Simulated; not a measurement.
Reactions of `FC(F)C1CO1`.

Gas-phase electronic energies from the program, PBE0-D4/def2-TZVP geometries. CCSD(T)/CBS is the MP2 limit (def2-TZVPP, def2-QZVPP) plus CCSD(T) − MP2 in def2-TZVPP, frozen cores. This one scheme is used for every species. DFT in def2-TZVPP. def2 core potentials past Kr. For Ge, I outer-core shells are correlated without core-valence functions, which leaves a few kJ/mol of doubt a bond. Scalar relativity is left out up to krypton. One conformer a species, not always the lowest.

```json
{"reaction": "`FC(F)C1CO1` + HI → `FC(F)I` + `C1CO1`", "HF/CBS(def2) (kJ/mol)": "60", "PBE-D4 (kJ/mol)": "34"}
{"reaction": "`FC(F)C1CO1` + `OC(F)(F)F` → `FC(F)OC(F)(F)F` + `C1CO1`", "HF/CBS(def2) (kJ/mol)": "30", "PBE-D4 (kJ/mol)": "38"}
{"reaction": "`FC(F)C1CO1` + `[OH][GeH3]` → `[GeH3][O]C1CO1` + difluoromethane", "HF/CBS(def2) (kJ/mol)": "33", "PBE-D4 (kJ/mol)": "34"}
{"reaction": "`FC(F)C1CO1` + H–F → `FC1CO1` + difluoromethane", "HF/CBS(def2) (kJ/mol)": "21", "PBE-D4 (kJ/mol)": "32"}
```

(1) Give the CCSD(T)/CBS values in the same order. (Best estimate.)

Largest T1 diagnostic: 0.012, for `[GeH3][O]C1CO1`.

Results:

(1) The program gave: 45, 40, 40, 46 kJ/mol.

Wall times of runs on species here (2 to 11 atoms): PBE-D4/def2-TZVPP single point (11 runs), 0.2 to 6 s each; PBE0-D4/def2-TZVP vibrational analysis (9 runs), 1.2 s to 5.8 min each. They ran on 2 to 4 threads of various AMD EPYC, Arm Neoverse and Intel Xeon processors (where recorded). Some hosts were shared with other jobs. The program was a development build.
